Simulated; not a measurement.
Ra2.5+, 85.5 electrons, occupied as [Hg] 7s(up 0.5, down 0.5) 6p(up 2.25, down 2.25) (fractional occupations, a model configuration). Method: scalar-relativistic Kohn-Sham, LDA (Slater exchange, Perdew-Wang correlation), spin-polarised, spherical densities, finite nucleus; Fermi nuclear charge, rms radius 5.7211 fm; computed with a radial shooting solver on a logarithmic mesh with Libxc functionals.

Local quantities along the radius. ELF = 1/(1 + alpha^2) is the electron localisation function; alpha = (tau - tau_W)/tau_unif compares the Pauli kinetic energy density with that of the uniform gas (summed over spins). tau is taken from the large components.

| r (bohr) | ELF | alpha |
|---|---|---|
| 0.0007789 | 1.000 | 0.02000 |
| 0.001064 | 1.000 | 0.02221 |
| 0.001465 | 0.999 | 0.02570 |
| 0.002002 | 0.999 | 0.03110 |
| 0.002735 | 0.998 | 0.04003 |
| 0.003736 | 0.997 | 0.05582 |
| 0.005145 | 0.992 | 0.08733 |
| 0.007029 | 0.977 | 0.1537 |
| 0.009603 | 0.912 | 0.3113 |
| 0.01312 | 0.679 | 0.6879 |
| 0.01807 | 0.374 | 1.294 |
| 0.02468 | 0.385 | 1.265 |
| 0.03372 | 0.642 | 0.7469 |
| 0.04607 | 0.738 | 0.5952 |
| 0.06344 | 0.502 | 0.9951 |
| 0.08667 | 0.370 | 1.304 |
| 0.1184 | 0.660 | 0.7172 |
| 0.1618 | 0.608 | 0.8032 |
| 0.2228 | 0.303 | 1.516 |
| 0.3043 | 0.665 | 0.7090 |
| 0.4158 | 0.626 | 0.7734 |
| 0.568 | 0.317 | 1.469 |
| 0.7759 | 0.626 | 0.7732 |
| 1.069 | 0.521 | 0.9597 |
| 1.46 | 0.396 | 1.236 |
| 1.994 | 0.579 | 0.8536 |
| 2.725 | 0.270 | 1.645 |
| 3.752 | 0.205 | 1.970 |
| 5.126 | 0.639 | 0.7509 |
| 7.003 | 0.874 | 0.3798 |
| 9.567 | 0.875 | 0.3782 |

On this mesh the ELF has minima near r = 0.021, 0.087, 0.22, 0.57, 1.5, 3.2 bohr, which separate the shells, and maxima near 0.046 (0.74), 0.14 (0.71), 0.35 (0.72), 0.91 (0.64), 2.0 (0.58).

Timing: the run behind this took 0.38 s of wall time on one thread of Arm Neoverse N1. The host was shared with other jobs.
